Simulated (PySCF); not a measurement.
A side-by-side comparison of computed properties.

First species: Hf(C5H4vinyl)Cl3, C₇H₇Cl₃Hf (singlet state).
SMILES: `C=C[c-]12->[Hf+]345([Cl])([Cl])([Cl])<-[cH]([cH]->3[cH]->41)[cH]->52`

Second species: C2H9Ge2PSi.
Cartesian coordinates in Å at the PBE0-D3(BJ)/def2-SVP level; atoms count from 1:
```
atom  x, y, z in Å
C1    -0.483    3.035    0.948
C2     0.489    2.467    0.485
Si3    1.882    1.503   -0.220
Ge4    1.041   -0.690   -0.690
Ge5   -1.281   -0.826   -0.001
P6    -2.258   -2.915   -0.354
H7    -1.337    3.547    1.356
H8     2.995    1.452    0.774
H9     2.368    2.177   -1.461
H10    1.148   -0.999   -2.198
H11    1.863   -1.753    0.067
H12   -2.118    0.206   -0.781
H13   -1.399   -0.518    1.504
H14   -1.747   -3.046   -1.683
H15   -1.166   -3.636    0.222
```

Levels: B3LYP/def2-SVPD for HOMO energy, LUMO energy, HOMO–LUMO gap and static isotropic polarisability; TDDFT B3LYP/def2-SVPD for lowest singlet excitation; TDA B3LYP/def2-SVPD for lowest triplet excitation (Tamm–Dancoff). Geometries: PBE0-D3(BJ)/def2-SVP. Each structure is a single optimised conformer of the isolated species (atoms past krypton carry core potentials, spin–orbit coupling is left out). Electronic properties by PySCF.

The conformers computed, where there is a choice (atom-mapped SMILES and torsion angles):
- `[CH:1]#[C:2][SiH2:3][GeH2:4][GeH2:5][PH2:6]`: C2–Si3–Ge4–Ge5 -2°, Si3–Ge4–Ge5–P6 -179°, H–P6–Ge5–Ge4 -46°, H–P6–Ge5–Ge4 47°

| property | column X | column Y |
| --- | --- | --- |
| HOMO energy | -7.06 eV | -6.86 eV |
| LUMO energy | -2.23 eV | -0.88 eV |
| HOMO–LUMO gap | 4.83 eV | 5.98 eV |
| lowest singlet excitation | 4.17 eV | 5.41 eV |
| lowest triplet excitation (Tamm–Dancoff) | 3.24 eV | 4.61 eV |
| static isotropic polarisability | 158.4 au | 152.9 au |

(1) Which column belongs to which species?

(2) How does each property change from the first species to the second?

Results:

(1) Column X is the first species and column Y the second. The first has 18 atoms and 172 electrons, the second 15 and 114.

(2) HOMO energy +0.20 eV; LUMO energy +1.35 eV; HOMO–LUMO gap +1.15 eV; lowest singlet excitation +1.24 eV; lowest triplet excitation (Tamm–Dancoff) +1.37 eV; static isotropic polarisability -5.5 au.

On the first: In wavenumbers S1 is 33600 cm⁻¹ (1 eV = 8065.54 cm⁻¹). No computed singlet falls in the visible range (750 to 380 nm, 1.65 to 3.26 eV); S1 lies 0.91 eV above its blue end. Atoms past krypton carry effective core potentials; spin–orbit coupling is left out.

On the second: S1 lies 0.57 eV below the HOMO–LUMO gap. The vertical singlet–triplet gap S1 − T1 is 0.80 eV (TDDFT singlet less Tamm–Dancoff triplet). The calculation is non-relativistic and has no spin–orbit coupling, an omission that weighs most on germanium.

Of two timed runs behind this (TDDFT B3LYP/def2-SVPD; inputs of 15 to 18 atoms), the shorter needed 3 min of wall time and the longer 3.2 min, on one thread of AMD EPYC (where recorded). Some hosts were shared with other jobs.
